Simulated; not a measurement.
Q: Method: Dirac Kohn-Sham, PBEsol, spin-unpolarised, spherical densities, finite nucleus; open shells fill j = l - 1/2 first; Fermi nuclear charge, rms radius of each element as measured or else 0.836 A^(1/3) + 0.57 fm; computed with a radial shooting solver on a logarithmic mesh with Libxc functionals. Each species is in its NIST ground configuration. Rank Os+, Re+, At+, Pb+, Tl+, Pt+, W+, Po+, Hf+, Rn+, Bi+, Au+, Ta+, Ir+, Hg+ by Delta-SCF ionisation energy (eV), largest first.

A: Tl+ 20.838, Au+ 20.576, Pt+ 19.357, Rn+ 19.099, Hg+ 19.004, At+ 17.455, Ir+ 17.431, Os+ 16.850, Bi+ 16.713, Re+ 16.227, Po+ 15.766, W+ 15.548, Hf+ 15.269, Pb+ 14.860, Ta+ 14.858.

Run times: 30 timed runs behind this took 0.17 to 0.21 s of wall time each (median 0.18 s), on one thread (processor not recorded).
